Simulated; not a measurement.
Program: an electronic-structure code.

Input file:

```yaml
crystal:
  periodic: [false, false, false]
  atoms:
    - { symbol: Zn, position_ang: [-0.070937, -0.002833, -0.051927] }
    - { symbol: O, position_ang: [0.011541, -0.032933, 1.812034] }
    - { symbol: H, position_ang: [-0.881293, -0.372445, 1.989872] }
    - { symbol: Cl, position_ang: [0.035674, -0.004904, -2.161759] }
basis:
  gaussian: { orbitals: def2-SVP }
hamiltonian:
  xc: blyp
  dispersion: d4
md:
  timestep: 0.5
  n_steps: 25
  ensemble: nvt
  temperature: 700.0
  initial_velocities: maxwell_boltzmann
  seed: 456199
```

Launched with:

```bash
$ dft run input.yaml --threads 1 --pin off --max-ram 2048MiB --backend cpu --events-out ev --progress --plain --runs-dir out
```

Task: Does this input run?

Result: The input was rejected before any iteration.

```
Error: YAML parse error: error: line 16 column 13: unknown variant `nvt`, expected one of nve, nve_milne, nvt_langevin, nvt_nose_hoover, npt_langevin
  --> <input>:16:13
   |
14 |   timestep: 0.5
15 |   n_steps: 25
16 |   ensemble: nvt
   |             ^ unknown variant `nvt`, expected one of nve, nve_milne, nvt_langevin, nvt_nose_hoover, npt_langevin
17 |   temperature: 700.0
18 |   initial_velocities: maxwell_boltzmann
```

The BLYP-D4/def2-SVP dynamics run behind this (4 atoms in its input) lasted 0.02 s of wall time on one thread of Arm Neoverse V2. The host was shared with other jobs. The program was a development build.
